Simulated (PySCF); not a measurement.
Isomers of C7H12NOP.

All values: PBE0/pcSseg-1 (PySCF) at GFN2-xTB geometries, gas phase, one conformer each.

(1) Rank by HOMO energy, lowest first.
A. `[CH3:1][O:2][CH2:3][P:4]([CH3:5])[n:6]1[cH:7][cH:8][cH:9][cH:10]1` with C1–O2–C3–P4 -173°, O2–C3–P4–C5 -68°, C3–P4–N6–C7 55°
B. `[CH3:1][CH2:2][P@@:3]([CH3:4])(=[O:5])[n:6]1[cH:7][cH:8][cH:9][cH:10]1` with C1–C2–P3–C4 -74°, C2–P3–N6–C7 56°
C. `[N:1]#[C:2][CH2:3][CH2:4][P:5]1[CH2:6][CH2:7][O:8][CH2:9][CH2:10]1` with C2–C3–C4–P5 69°, C3–C4–P5–C6 -88°, C4–P5–C6–C7 -155°, P5–C6–C7–O8 66°, C6–C7–O8–C9 -66°, C7–O8–C9–C10 66°
D. `[CH2:1]=[CH:2][P@@:3](=[O:4])([CH2:5][C:6]#[N:7])[CH2:8][CH2:9][CH3:10]` with C1–C2–P3–O4 2°, C2–P3–C5–C6 61°, C2–P3–C8–C9 180°, P3–C8–C9–C10 -172°
E. `[CH3:1][CH2:2][c:3]1[cH:4][p:5][c:6]([N:7]([CH3:8])[CH3:9])[o:10]1` with C1–C2–C3–C4 -4°

(2) Rank by the lowest Hirshfeld charge on any atom, lowest value first.
A. `[CH3:1][O:2][CH2:3][P:4]([CH3:5])[n:6]1[cH:7][cH:8][cH:9][cH:10]1` with C1–O2–C3–P4 -173°, O2–C3–P4–C5 -68°, C3–P4–N6–C7 55°
B. `[CH3:1][CH2:2][P@@:3]([CH3:4])(=[O:5])[n:6]1[cH:7][cH:8][cH:9][cH:10]1` with C1–C2–P3–C4 -74°, C2–P3–N6–C7 56°
C. `[N:1]#[C:2][CH2:3][CH2:4][P:5]1[CH2:6][CH2:7][O:8][CH2:9][CH2:10]1` with C2–C3–C4–P5 69°, C3–C4–P5–C6 -88°, C4–P5–C6–C7 -155°, P5–C6–C7–O8 66°, C6–C7–O8–C9 -66°, C7–O8–C9–C10 66°
D. `[CH3:1][CH2:2][c:3]1[cH:4][p:5][c:6]([N:7]([CH3:8])[CH3:9])[o:10]1` with C1–C2–C3–C4 -4°

(3) Rank by the lowest IAO charge on any atom, lowest value first.
A. `[CH3:1][CH2:2][c:3]1[cH:4][p:5][c:6]([N:7]([CH3:8])[CH3:9])[o:10]1` with C1–C2–C3–C4 -4°
B. `[CH3:1][O:2][CH2:3][P:4]([CH3:5])[n:6]1[cH:7][cH:8][cH:9][cH:10]1` with C1–O2–C3–P4 -173°, O2–C3–P4–C5 -68°, C3–P4–N6–C7 55°
C. `[N:1]#[C:2][CH2:3][CH2:4][P:5]1[CH2:6][CH2:7][O:8][CH2:9][CH2:10]1` with C2–C3–C4–P5 69°, C3–C4–P5–C6 -88°, C4–P5–C6–C7 -155°, P5–C6–C7–O8 66°, C6–C7–O8–C9 -66°, C7–O8–C9–C10 66°
D. `[CH2:1]=[CH:2][P@@:3](=[O:4])([CH2:5][C:6]#[N:7])[CH2:8][CH2:9][CH3:10]` with C1–C2–P3–O4 2°, C2–P3–C5–C6 61°, C2–P3–C8–C9 180°, P3–C8–C9–C10 -172°

Answers

(1) D (-8.05 eV), C (-7.00 eV), B (-6.40 eV), A (-6.20 eV), E (-5.17 eV).

(2) B (-0.385 e), C (-0.223 e), A (-0.169 e), D (-0.156 e).

(3) D (-0.917 e), B (-0.617 e), C (-0.459 e), A (-0.431 e).

All values together:

```csv
SMILES,μ (D),HOMO (eV),LUMO (eV),lowest IAO charge (e),highest IAO charge (e),lowest Hirshfeld charge (e),highest Hirshfeld charge (e)
COCP(C)n1cccc1,2.26,-6.20,0.60,-0.617 (C),+0.657 (P),-0.169 (C),+0.224 (P)
C=C[P@@](=O)(CC#N)CCC,0.96,-8.05,-0.94,-0.917 (O),+1.532 (P),-0.387 (O),+0.444 (P)
CCc1cpc(N(C)C)o1,2.55,-5.17,0.17,-0.431 (C),+0.168 (H),-0.156 (C),+0.061 (C)
CC[P@@](C)(=O)n1cccc1,3.68,-6.40,0.53,-0.914 (O),+1.632 (P),-0.385 (O),+0.487 (P)
N#CCCP1CCOCC1,3.89,-7.00,0.26,-0.459 (C),+0.459 (P),-0.223 (N),+0.143 (P)
```

Conformers: `[CH3:1][O:2][CH2:3][P:4]([CH3:5])[n:6]1[cH:7][cH:8][cH:9][cH:10]1` with C1–O2–C3–P4 -173°, O2–C3–P4–C5 -68°, C3–P4–N6–C7 55°; `[CH2:1]=[CH:2][P@@:3](=[O:4])([CH2:5][C:6]#[N:7])[CH2:8][CH2:9][CH3:10]` with C1–C2–P3–O4 2°, C2–P3–C5–C6 61°, C2–P3–C8–C9 180°, P3–C8–C9–C10 -172°; `[CH3:1][CH2:2][c:3]1[cH:4][p:5][c:6]([N:7]([CH3:8])[CH3:9])[o:10]1` with C1–C2–C3–C4 -4°; `[CH3:1][CH2:2][P@@:3]([CH3:4])(=[O:5])[n:6]1[cH:7][cH:8][cH:9][cH:10]1` with C1–C2–P3–C4 -74°, C2–P3–N6–C7 56°; `[N:1]#[C:2][CH2:3][CH2:4][P:5]1[CH2:6][CH2:7][O:8][CH2:9][CH2:10]1` with C2–C3–C4–P5 69°, C3–C4–P5–C6 -88°, C4–P5–C6–C7 -155°, P5–C6–C7–O8 66°, C6–C7–O8–C9 -66°, C7–O8–C9–C10 66°.

Time and hardware: 5 timed runs behind this (PBE0/pcSseg-1 NMR shielding; inputs of 22 atoms) took 54 s to 3.2 min of wall time each (median 57 s), on one thread of Arm Neoverse V1 or Arm Neoverse V2 (where recorded). Some hosts were shared with other jobs, which can slow a run.
